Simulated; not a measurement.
Xe4+, 50 electrons, occupied as [Kr] 4d10 5s2 5p2 (the NIST ground configuration).

All-electron calculation, scalar-relativistic Kohn-Sham, LDA (Slater exchange, Perdew-Wang correlation), spin-polarised, spherical densities, finite nucleus; open shells are filled with parallel spins first (spin-orbit coupling, left out, can overturn this in heavy ions); Fermi nuclear charge, rms radius 4.7859 fm. Program: a radial shooting solver on a logarithmic mesh with Libxc functionals.

Energy parts (eV):
part                       energy
total                 -202374.285
kinetic                212756.703
electron-nucleus      -487626.118
Hartree                 77368.722
exchange-correlation    -4873.593

Orbitals (lengths in bohr, moments of r in powers of bohr; <r^-3> diverges for s and p1/2):
| orbital | occ. | eigenvalue (eV) | <1/r> | <r^-3> | <r^4> |
|---|---|---|---|---|---|
| 1s up | 1 | -34381.08 | 58.05 | - | 2.441e-06 |
| 1s down | 1 | -34380.96 | 58.05 | - | 2.441e-06 |
| 2s up | 1 | -5392.151 | 13.32 | - | 0.0004133 |
| 2s down | 1 | -5392.086 | 13.32 | - | 0.0004133 |
| 2p up | 3 | -4846.250 | 12.72 | 6164 | 0.0002990 |
| 2p down | 3 | -4846.155 | 12.72 | 6164 | 0.0002990 |
| 3s up | 1 | -1140.211 | 4.785 | - | 0.01758 |
| 3s down | 1 | -1140.106 | 4.785 | - | 0.01758 |
| 3p up | 3 | -963.8292 | 4.549 | 1189 | 0.01840 |
| 3p down | 3 | -963.7154 | 4.549 | 1189 | 0.01840 |
| 3d up | 5 | -701.4128 | 4.310 | 163.9 | 0.01586 |
| 3d down | 5 | -701.3057 | 4.310 | 164.0 | 0.01586 |
| 4s up | 1 | -244.0087 | 1.957 | - | 0.4933 |
| 4s down | 1 | -243.7823 | 1.957 | - | 0.4918 |
| 4p up | 3 | -187.9912 | 1.796 | 240.5 | 0.6698 |
| 4p down | 3 | -187.7379 | 1.797 | 240.7 | 0.6655 |
| 4d up | 5 | -106.2091 | 1.521 | 25.67 | 1.309 |
| 4d down | 5 | -105.8272 | 1.525 | 25.81 | 1.281 |
| 4f up | 0 | -27.5702 | 0.8274 | 1.597 | 23.45 |
| 4f down | 0 | -26.3875 | 0.8450 | 1.685 | 23.47 |
| 5s up | 1 | -62.9028 | 0.7700 | - | 15.11 |
| 5s down | 1 | -61.1586 | 0.7743 | - | 15.10 |
| 5p up | 2 | -48.9291 | 0.6735 | 37.27 | 25.09 |
| 5p down | 0 | -47.1167 | 0.6732 | 37.39 | 25.75 |
| 6s up | 0 | -25.9155 | 0.3852 | - | 233.1 |
| 6s down | 0 | -25.2333 | 0.3761 | - | 250.6 |

The highest occupied level is 5p up at -48.929 eV. The density falls to 0.001 e/bohr^3 at r = 3.41 bohr. Summed over all electrons, <r^2> = 30.70 bohr^2, which gives a Langevin (diamagnetic) susceptibility term of -24.3 x 10^-6 cm^3/mol. For comparison, the ionisation energy in NIST's Atomic Spectra Database is 54.1 eV (semi-empirical). In exact Kohn-Sham theory the highest level is minus the ionisation energy, but local and semilocal functionals leave it too shallow, through self-interaction and a potential that decays too fast; potentials with the right tail come closer. The spin density at the nucleus is -2.350 e/bohr^3 (1s -0.418, 2s 0.086, 3s -0.005, 4s -0.101, 5s -1.912). The electron density at the nucleus is 2.795e+05 e/bohr^3 (large components only). Spin moment in Bohr magnetons: 2.

Timing: the calculation behind this took 0.23 s of wall time on one thread (processor not recorded).
